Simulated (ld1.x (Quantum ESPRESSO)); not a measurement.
Scattering properties, TM potential for neptunium (Np)

neptunium (Np), norm-conserving Troullier–Martins (Kleinman–Bylander form), made with ld1.x (Quantum ESPRESSO) 7.5 (Wu–Cohen, non-relativistic). Core [Xe] 4f14 5d10, reference 5f4 6s2 6p6 6d2 7s1 7p0. Waves: 6s (bound): rc 1.80 bohr; 6p (bound): rc 2.45 bohr; 6d (bound): rc 3.10 bohr; 5f (bound): rc 1.40 bohr. Local part: all-electron potential smoothed inside 2.15 bohr (lloc = -1). Core correction: none.

Occupied shells without a wave of their own: 7s. They enter only through the test configuration that unscreens the potential.

The phase is arctan(r·u′/u) with u = r·R(r), unwrapped; energies in Ry, scanned from -5 to 5 Ry. A pole is an energy at which the radial function vanishes at the test radius. The pseudo phase is shifted by a multiple of π to meet the all-electron one at the reference energy, and phase errors are pseudo minus all-electron; the curves can meet again beyond the range given. Levels narrower than the energy grid can be missing from the lists of poles.

```tsv
channel	radius (bohr)	reference energy (Ry)	poles, all-electron	poles, pseudo	unbroken range about the reference energy with phases within 0.05 rad	phase error 1 Ry above the reference energy (rad)
s	3.36	-2.58	-2.52, 2.27	-2.52, 0.98, 2.60	below -0.3	-0.001
p	3.36	-1.55	-1.41, 3.17	-1.41, 2.56	below 0.3	-0.004
d	3.36	-0.19	0.42	0.41, 4.21	below 1.7	-0.005
f	3.36	-0.68	-0.65, 2.85	-0.65, 2.98	below 1.0	+0.004
```

Phases in the p channel:

```
E (Ry)  all-electron  pseudo
 -5.00         1.428   1.428
 -4.48         1.418   1.418
 -3.96         1.405   1.405
 -3.44         1.389   1.389
 -2.92         1.364   1.364
 -2.40         1.318   1.318
 -1.88         1.132   1.132
 -1.36        -1.612  -1.613
 -0.84        -1.777  -1.778
 -0.32        -1.884  -1.891
  0.20        -2.086  -2.116
  0.72        -2.821  -3.056
  1.24        -4.127  -4.271
  1.76        -4.483  -4.554
  2.28        -4.609  -4.668
  2.80        -4.677  -4.747
  3.32        -4.725  -4.839
  3.84        -4.766  -5.096
  4.36        -4.810  -7.311
  4.88        -4.869  -7.719
```

Cost: the calculation behind this took 1.7 s on one thread (processor not recorded).
